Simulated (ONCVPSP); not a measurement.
**LDA (Perdew-Wang 92) ONCV dataset for manganese, scalar-relativistic all-electron reference.**

- Element: manganese
- Generator: ONCVPSP 4.0.1
- Type: optimised norm-conserving Vanderbilt (ONCV)
- Functional: LDA (Perdew-Wang 92)
- Relativity: scalar-relativistic
- Frozen core: [Ne]
- Valence charge: 15
- Reference configuration: 3s2 3p6 3d4 (charge +3)
- Partial waves: 3s: rc 0.80 bohr, ncon 5, nbas 10, qcut 7.6 1/bohr, 2 projectors, debl 1.7 Ha; 3p: rc 1.40 bohr, ncon 3, nbas 6, qcut 7.7 1/bohr, 2 projectors, debl 0.7 Ha; 3d: rc 1.35 bohr, ncon 5, nbas 9, qcut 10.5 1/bohr, 2 projectors, debl 0.7 Ha
- Local potential: polynomial inside 0.65 bohr (lpopt 4, dvloc0 1 Ha)
- Core correction: none

In the s channel the program set the typed energies aside and used -4.462, 0.250 Ha. In the p channel the program set the typed energies aside and used -3.316, 0.250 Ha. In the d channel the program set the typed energies aside and used -1.525, 0.250 Ha.

Results:

* Cutoffs needed: 382 Ha and 460 Ha (the cutoffs (Ha) at which the residual kinetic energy of the hardest occupied pseudo-wave falls to 1 and 0.1 mHa per electron)
* Ghost test: ghosts flagged at negative energy: p at -96.6 eV; GHOST(+) flagged for s at 478.2 eV; a true bound ghost makes a file unfit for plane-wave use
* Configuration tests: 4 of 4 tests not solved or not reliable

Generation and tests took about 3.9 s on one core of a shared server CPU.
